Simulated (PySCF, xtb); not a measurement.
C3H9Ga, SMILES [CH](C)([GaH2])C.

Harmonic wavenumbers (cm⁻¹) from xtb with GFN2-xTB at its own minimum, in rising order: 94, 120, 170, 216, 218, 341, 380, 413, 470, 684, 896, 929, 984, 987, 1114, 1145, 1207, 1297, 1397, 1408, 1476, 1481, 1490, 1491, 1497, 1551, 2857, 2947, 2950, 2973, 2977, 2987, 2990.

Question: What does B3LYP-D3(BJ)/def2-SVP run with PySCF give at its own minimum? (The exact figures need the calculation; the answer reports its results.)

Answer: 48, 193, 198, 234, 268, 347, 468, 487, 600, 752, 893, 919, 978, 979, 1111, 1175, 1223, 1309, 1390, 1407, 1457, 1473, 1474, 1482, 1911, 1915, 2967, 3000, 3003, 3068, 3069, 3098, 3099. Paired by order, the mean absolute difference is 65 cm⁻¹ and the zero-point energies are 63.1 and 65.8 kcal/mol.
